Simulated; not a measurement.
All-electron atom: Mc19+ in [Hg] 5f14 6p(1/2: 1, 3/2: 1) (not the ground configuration).

All-electron calculation, Dirac Kohn-Sham, BLYP, spin-unpolarised, spherical densities, finite nucleus; Fermi nuclear charge, rms radius 6.1 fm (estimated from 0.836 A^(1/3) + 0.57 fm). Program: a radial shooting solver on a logarithmic mesh with Libxc functionals.

Energy parts (hartree):
part                        energy
total                  -50864.8626
kinetic                 75036.4830
electron-nucleus      -141759.6403
Hartree                 16588.8480
exchange-correlation     -730.5533

Orbitals (lengths in bohr, moments of r in powers of bohr; r(90%) holds 90 % of the orbital's charge):
\begin{tabular}{lrrr}
orbital & occ. & eigenvalue (hartree) & r(90%) \\ \hline
1s1/2 & 2 & -7580.957 & 0.0179 \\
2s1/2 & 2 & -1572.158 & 0.0620 \\
2p1/2 & 2 & -1537.640 & 0.0518 \\
2p3/2 & 4 & -1072.663 & 0.0706 \\
3s1/2 & 2 & -433.9517 & 0.152 \\
3p1/2 & 2 & -415.9415 & 0.144 \\
3p3/2 & 4 & -302.9624 & 0.178 \\
3d3/2 & 4 & -273.6686 & 0.157 \\
3d5/2 & 6 & -255.0606 & 0.166 \\
4s1/2 & 2 & -135.3204 & 0.313 \\
4p1/2 & 2 & -126.2373 & 0.310 \\
4p3/2 & 4 & -93.73165 & 0.372 \\
4d3/2 & 4 & -79.38944 & 0.368 \\
4d5/2 & 6 & -74.29916 & 0.384 \\
4f5/2 & 6 & -55.51417 & 0.364 \\
4f7/2 & 8 & -54.00168 & 0.371 \\
5s1/2 & 2 & -45.86565 & 0.603 \\
5p1/2 & 2 & -41.69944 & 0.615 \\
5p3/2 & 4 & -32.12245 & 0.733 \\
5d3/2 & 4 & -25.97256 & 0.779 \\
5d5/2 & 6 & -24.62461 & 0.812 \\
5f5/2 & 6 & -17.22382 & 0.921 \\
5f7/2 & 8 & -16.90767 & 0.938 \\
6s1/2 & 2 & -19.00975 & 1.14 \\
6p1/2 & 1 & -17.32552 & 1.19 \\
6p3/2 & 1 & -14.64214 & 1.39 \\
\end{tabular}

The highest occupied level is 6p3/2 at -398.43 eV. Summed over all electrons, <r^2> = 17.84 bohr^2, which gives a Langevin (diamagnetic) susceptibility term of -14.1 x 10^-6 cm^3/mol. The electron density at the nucleus is 4.611e+07 e/bohr^3. The density falls to 0.001 e/bohr^3 at r = 1.91 bohr.

The calculation behind this needed 0.14 s on one thread (processor not recorded).
